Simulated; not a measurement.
Input:
A basis named .json is the Basis Set Exchange file of that set.

Input:
```yaml
crystal:
  periodic: [false, false, false]
  atoms:
    - {symbol: Re, position_ang: [-0.03976755, -0.06843767, 0.00094718]}
    - {symbol: F, position_ang: [1.76553616, 0.49429607, -0.00707260]}
    - {symbol: F, position_ang: [-0.44487969, 1.77847803, -0.02438282]}
    - {symbol: F, position_ang: [-0.98926026, -1.70246021, 0.02356222]}
basis:
  gaussian:
    orbitals: def2-QZVPPD.json
    fitting: {mean_field: def2-universal-jkfit, correlation: def2-QZVPPD-RIFIT.json}
total_charge: 1
magnetization: {spin_polarized: true, initial_magnetization: 3}
correlation: {method: mp2, electrons: outside_noble_gas}
```

Task: Predict the final energy.

Result: -376.75609 Eh (RI-MP2/def2-QZVPPD). The basis has 289 functions.

This state (charge 1, quartet) is run at the relaxed geometry of the species with charge 0 and multiplicity 5.
